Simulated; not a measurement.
Reactions of CH₇B₂FSi (`B[SiH](B)CF`).

Computed with an electronic-structure code on PBE0-D4/def2-TZVP structures; ΔE is electronic, products minus reactants. CBS: MP2 limit from def2 TZ/QZ plus the TZ coupled-cluster correction, frozen cores. Functionals use def2-TZVPP. B3LYP here is the variant with VWN-RPA as its local correlation; programs differ in this. def2 core potentials past Kr. For As, Ge, Te outer-core shells are correlated without core-valence functions, which leaves a few kJ/mol of doubt a bond. Scalar relativity is left out up to krypton. Each species was taken in one conformer, which may not be the lowest. Close contacts that the SMILES don't draw, and that count in the energies: H···B 1.36 Å in `B[As](C)[SiH3]`; H···B 1.34 Å in `BB[SiH2]O`.

```tsv
reaction	r2SCAN-D4 (eV)	B3LYP-D4 (eV)	HF/CBS(def2) (eV)
`B[SiH](B)CF` + `C[AsH][SiH3]` → `B[As](C)[SiH3]` + `B[SiH2]CF`	-0.71	-0.48	0.08
`B[SiH](B)CF` + `C[NH][GeH3]` → `B[N](C)[GeH3]` + `B[SiH2]CF`	-1.75	-1.80	-1.77
`B[SiH](B)CF` + `CCCO` → `BOCCC` + `B[SiH2]CF`	-1.71	-1.78	-1.87
`B[SiH](B)CF` + `Cl[SiH]1N[SiH2]1` → `BN1[SiH2][SiH]1Cl` + `B[SiH2]CF`	-1.32	-1.41	-1.48
`B[SiH](B)CF` + `C[SiH](S)Cl` → `BS[SiH](C)Cl` + `B[SiH2]CF`	-1.11	-1.11	-1.09
`B[SiH](B)CF` + `N[AsH2]` → `B[AsH]N` + `B[SiH2]CF`	-0.34	-0.32	-0.33
`B[SiH](B)CF` + `OB(S)Cl` → `BSB(O)Cl` + `B[SiH2]CF`	-0.92	-0.93	-0.95
`B[SiH](B)CF` + `NC[TeH]` → `BNC[TeH]` + `B[SiH2]CF`	-1.81	-1.86	-1.84
`B[SiH](B)CF` + `OC(O)O` → `BOC(O)O` + `B[SiH2]CF`	-1.56	-1.63	-1.73
`B[SiH](B)CF` + `B[SiH2]O` → `BB[SiH2]O` + `B[SiH2]CF`	-0.66	-0.37	0.34
```

Give the CCSD(T)/CBS values in the same order. (Estimate.)

The calculation gave: -0.62, -1.80, -1.74, -1.36, -1.13, -0.37, -0.94, -1.82, -1.59, -0.52 eV.

Largest T1 diagnostic: 0.014, for `B[AsH]N`.

Wall times of runs on species here (6 to 14 atoms): PBE0-D4/def2-TZVPP single point (22 runs), 1.2 to 4.5 s each on 2 to 4 threads; PBE0-D4/def2-TZVP vibrational analysis (17 runs), 45 s to 2.8 min each on 2 to 4 threads, plus one NVIDIA H100 GPU for one of the runs. They ran on various AMD EPYC, Arm Neoverse and Intel Xeon processors (where recorded). Some hosts and some GPUs were shared, so the times are rough. The program was a development build.
